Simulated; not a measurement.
Born–Oppenheimer molecular dynamics of C3H7ClSi (12 atoms, charge 0, multiplicity 1). It starts from a relaxed structure.

All numbers below come from an electronic-structure code, RKS r2SCAN/6-31G.

```
ensemble             : NVT, Nosé–Hoover chain
time step            : 0.25 fs
steps asked          : 250
set temperature      : 500 K
thermostat           : time constant 50 fs, chain length 3
temperature schedule : 62 steps to 500 K, then 188 steps to 125 K
seed                 : 727407
```

Frames 0.25 fs apart, positions in Å, forces in eV/Å.

Velocities at 27.5 fs (Å/ps):

```
C 0.43 -5.07 -0.57
C 10.12 -2.12 1.86
Si -6.15 5.10 -0.68
C -3.69 -4.51 -2.45
Cl 3.11 0.75 0.43
H 2.86 1.05 -6.00
H -17.12 -9.07 14.66
H 16.03 -14.82 13.22
H -10.35 10.03 10.49
H 2.02 -5.75 -10.94
H -14.28 1.82 -6.55
H 0.84 -12.28 2.64
```

```xyz
12
Properties=species:S:1:pos:R:3:forces:R:3 time_fs=27.5 energy_less_start_eV=0.351 T=260
C -1.402 -0.723 0.573 -2.05 -1.82 -1.25
C -0.355 0.283 0.335 1.65 1.62 1.57
Si 1.546 -0.258 0.205 0.06 -0.02 0.37
C 0.347 0.586 -0.987 0.23 0.43 -0.31
Cl 0.804 2.410 -1.447 -0.53 -0.60 0.34
H -1.591 -1.039 1.607 0.61 0.46 0.21
H -1.187 -1.673 0.037 0.04 0.29 0.11
H -2.424 -0.453 0.203 0.54 0.32 0.00
H -0.404 1.147 1.050 0.01 -0.44 -0.86
H 2.631 0.550 0.841 -0.16 0.07 -0.04
H 1.882 -1.695 0.011 -0.09 -0.13 -0.12
H 0.043 0.127 -1.919 -0.31 -0.17 -0.02
12
Properties=species:S:1:pos:R:3:forces:R:3 time_fs=27.75 energy_less_start_eV=0.347 T=263
C -1.402 -0.724 0.573 -1.91 -1.77 -1.20
C -0.352 0.283 0.336 1.52 1.63 1.63
Si 1.545 -0.257 0.205 0.10 -0.07 0.37
C 0.347 0.585 -0.988 0.26 0.47 -0.30
Cl 0.805 2.411 -1.447 -0.54 -0.62 0.33
H -1.590 -1.038 1.605 0.60 0.44 0.27
H -1.191 -1.675 0.040 0.08 0.25 0.07
H -2.420 -0.457 0.206 0.41 0.38 -0.06
H -0.407 1.150 1.052 0.02 -0.51 -0.93
H 2.631 0.548 0.839 -0.15 0.08 -0.03
H 1.879 -1.694 0.009 -0.09 -0.12 -0.12
H 0.043 0.124 -1.918 -0.32 -0.17 -0.04
12
Properties=species:S:1:pos:R:3:forces:R:3 time_fs=28 energy_less_start_eV=0.344 T=266
C -1.402 -0.725 0.573 -1.74 -1.71 -1.14
C -0.350 0.282 0.336 1.39 1.63 1.68
Si 1.543 -0.255 0.205 0.14 -0.12 0.37
C 0.346 0.584 -0.988 0.28 0.51 -0.30
Cl 0.805 2.411 -1.447 -0.55 -0.64 0.33
H -1.588 -1.038 1.604 0.60 0.43 0.34
H -1.195 -1.677 0.044 0.13 0.21 0.03
H -2.416 -0.460 0.209 0.26 0.44 -0.12
H -0.409 1.152 1.054 0.04 -0.58 -0.98
H 2.632 0.547 0.836 -0.14 0.10 -0.02
H 1.875 -1.694 0.008 -0.09 -0.11 -0.11
H 0.043 0.121 -1.918 -0.33 -0.16 -0.06
12
Properties=species:S:1:pos:R:3:forces:R:3 time_fs=28.25 energy_less_start_eV=0.341 T=269
C -1.402 -0.727 0.572 -1.56 -1.65 -1.08
C -0.347 0.282 0.337 1.25 1.61 1.72
Si 1.542 -0.254 0.205 0.18 -0.17 0.36
C 0.345 0.583 -0.989 0.30 0.55 -0.31
Cl 0.806 2.411 -1.447 -0.55 -0.66 0.32
H -1.587 -1.037 1.603 0.59 0.41 0.40
H -1.199 -1.679 0.048 0.17 0.16 -0.02
H -2.411 -0.464 0.213 0.11 0.50 -0.19
H -0.412 1.153 1.055 0.06 -0.63 -1.02
H 2.632 0.546 0.833 -0.12 0.11 -0.01
H 1.871 -1.694 0.006 -0.09 -0.10 -0.11
H 0.043 0.118 -1.917 -0.34 -0.15 -0.07
12
Properties=species:S:1:pos:R:3:forces:R:3 time_fs=28.5 energy_less_start_eV=0.338 T=272
C -1.402 -0.728 0.572 -1.36 -1.57 -1.00
C -0.344 0.282 0.338 1.11 1.58 1.73
Si 1.540 -0.253 0.205 0.22 -0.22 0.36
C 0.344 0.582 -0.990 0.32 0.58 -0.32
Cl 0.807 2.411 -1.446 -0.56 -0.68 0.32
H -1.585 -1.036 1.602 0.58 0.40 0.46
H -1.204 -1.681 0.052 0.22 0.10 -0.07
H -2.406 -0.466 0.216 -0.05 0.57 -0.25
H -0.414 1.155 1.056 0.08 -0.66 -1.05
H 2.632 0.545 0.830 -0.11 0.12 0.00
H 1.867 -1.694 0.004 -0.09 -0.08 -0.10
H 0.043 0.114 -1.917 -0.34 -0.14 -0.08
12
Properties=species:S:1:pos:R:3:forces:R:3 time_fs=28.75 energy_less_start_eV=0.335 T=275
C -1.403 -0.730 0.572 -1.16 -1.49 -0.92
C -0.341 0.282 0.339 0.97 1.53 1.74
Si 1.539 -0.251 0.205 0.25 -0.28 0.35
C 0.343 0.581 -0.990 0.33 0.61 -0.33
Cl 0.808 2.411 -1.446 -0.57 -0.69 0.31
H -1.582 -1.034 1.601 0.57 0.38 0.51
H -1.207 -1.683 0.055 0.26 0.05 -0.12
H -2.402 -0.469 0.219 -0.22 0.63 -0.32
H -0.417 1.156 1.056 0.09 -0.67 -1.06
H 2.632 0.543 0.828 -0.09 0.13 0.01
H 1.863 -1.694 0.002 -0.09 -0.07 -0.09
H 0.042 0.111 -1.916 -0.35 -0.12 -0.08
12
Properties=species:S:1:pos:R:3:forces:R:3 time_fs=29 energy_less_start_eV=0.332 T=279
C -1.403 -0.732 0.571 -0.95 -1.40 -0.83
C -0.338 0.281 0.340 0.83 1.46 1.72
Si 1.537 -0.250 0.204 0.29 -0.33 0.34
C 0.342 0.580 -0.991 0.35 0.63 -0.34
Cl 0.808 2.411 -1.446 -0.58 -0.71 0.31
H -1.580 -1.032 1.601 0.55 0.36 0.55
H -1.211 -1.685 0.059 0.30 -0.01 -0.16
H -2.397 -0.471 0.222 -0.38 0.69 -0.38
H -0.419 1.156 1.055 0.10 -0.68 -1.06
H 2.632 0.542 0.825 -0.08 0.14 0.02
H 1.860 -1.693 0.000 -0.09 -0.06 -0.09
H 0.041 0.107 -1.916 -0.35 -0.10 -0.08
12
Properties=species:S:1:pos:R:3:forces:R:3 time_fs=29.25 energy_less_start_eV=0.329 T=282
C -1.403 -0.734 0.571 -0.74 -1.31 -0.74
C -0.335 0.281 0.341 0.68 1.38 1.69
Si 1.536 -0.249 0.204 0.34 -0.38 0.34
C 0.341 0.579 -0.992 0.36 0.65 -0.36
Cl 0.809 2.412 -1.446 -0.58 -0.73 0.30
H -1.577 -1.031 1.601 0.54 0.34 0.58
H -1.215 -1.686 0.063 0.34 -0.07 -0.21
H -2.393 -0.473 0.224 -0.54 0.74 -0.44
H -0.422 1.157 1.054 0.11 -0.66 -1.05
H 2.632 0.541 0.822 -0.06 0.16 0.03
H 1.856 -1.693 -0.002 -0.09 -0.04 -0.08
H 0.040 0.103 -1.915 -0.35 -0.08 -0.07
12
Properties=species:S:1:pos:R:3:forces:R:3 time_fs=29.5 energy_less_start_eV=0.325 T=286
C -1.404 -0.736 0.570 -0.54 -1.22 -0.64
C -0.332 0.282 0.342 0.54 1.29 1.64
Si 1.534 -0.248 0.204 0.38 -0.44 0.33
C 0.341 0.578 -0.992 0.36 0.67 -0.37
Cl 0.810 2.412 -1.446 -0.59 -0.74 0.30
H -1.573 -1.028 1.602 0.52 0.33 0.61
H -1.218 -1.688 0.066 0.38 -0.13 -0.25
H -2.389 -0.474 0.226 -0.69 0.79 -0.49
H -0.424 1.156 1.052 0.12 -0.63 -1.01
H 2.632 0.540 0.819 -0.05 0.17 0.03
H 1.852 -1.693 -0.004 -0.09 -0.03 -0.07
H 0.039 0.100 -1.915 -0.34 -0.06 -0.06
12
Properties=species:S:1:pos:R:3:forces:R:3 time_fs=29.75 energy_less_start_eV=0.321 T=290
C -1.404 -0.737 0.570 -0.35 -1.12 -0.54
C -0.329 0.282 0.343 0.40 1.18 1.58
Si 1.533 -0.246 0.204 0.42 -0.49 0.32
C 0.340 0.577 -0.993 0.37 0.69 -0.40
Cl 0.810 2.412 -1.446 -0.60 -0.76 0.29
H -1.570 -1.026 1.602 0.50 0.31 0.62
H -1.221 -1.690 0.069 0.41 -0.18 -0.29
H -2.385 -0.475 0.228 -0.83 0.83 -0.54
H -0.426 1.156 1.050 0.12 -0.59 -0.97
H 2.632 0.539 0.816 -0.03 0.18 0.04
H 1.848 -1.693 -0.006 -0.09 -0.01 -0.06
H 0.037 0.096 -1.914 -0.34 -0.04 -0.05
12
Properties=species:S:1:pos:R:3:forces:R:3 time_fs=30 energy_less_start_eV=0.315 T=294
C -1.405 -0.739 0.569 -0.17 -1.02 -0.44
C -0.326 0.282 0.344 0.26 1.05 1.50
Si 1.531 -0.245 0.204 0.46 -0.54 0.31
C 0.339 0.576 -0.994 0.38 0.70 -0.42
Cl 0.811 2.412 -1.446 -0.60 -0.78 0.29
H -1.566 -1.024 1.603 0.48 0.30 0.62
H -1.224 -1.692 0.072 0.44 -0.23 -0.33
H -2.382 -0.475 0.230 -0.94 0.87 -0.58
H -0.428 1.155 1.046 0.13 -0.53 -0.91
H 2.632 0.539 0.814 -0.02 0.18 0.05
H 1.843 -1.693 -0.008 -0.09 0.00 -0.05
H 0.035 0.092 -1.914 -0.33 -0.01 -0.04
12
Properties=species:S:1:pos:R:3:forces:R:3 time_fs=30.25 energy_less_start_eV=0.310 T=300
C -1.405 -0.742 0.568 0.00 -0.91 -0.33
C -0.323 0.282 0.345 0.13 0.92 1.41
Si 1.530 -0.244 0.204 0.51 -0.60 0.30
C 0.338 0.576 -0.995 0.38 0.71 -0.44
Cl 0.812 2.412 -1.445 -0.61 -0.79 0.28
H -1.562 -1.021 1.605 0.46 0.29 0.60
H -1.227 -1.694 0.075 0.46 -0.28 -0.37
H -2.380 -0.475 0.231 -1.03 0.90 -0.60
H -0.431 1.153 1.043 0.12 -0.45 -0.84
H 2.632 0.538 0.811 0.00 0.19 0.05
H 1.839 -1.693 -0.011 -0.09 0.02 -0.04
H 0.034 0.088 -1.914 -0.32 0.02 -0.02
```

Of the whole run (62 fs, mean temperature of the second half 286 K): The conserved energy stayed within 0.039 meV per atom of its start (net change 0.012 meV per atom), so the integration is sound. The schedule's set-point averaged 250 K over the second half and the system 286 K. A run of 0.062 ps of so small a system gives no equilibrium averages. Limits of this set-up: no polarisation functions.

Run time: 24 min on 2 threads of Arm Neoverse N1, on a shared host, peak memory 0.15 GiB.
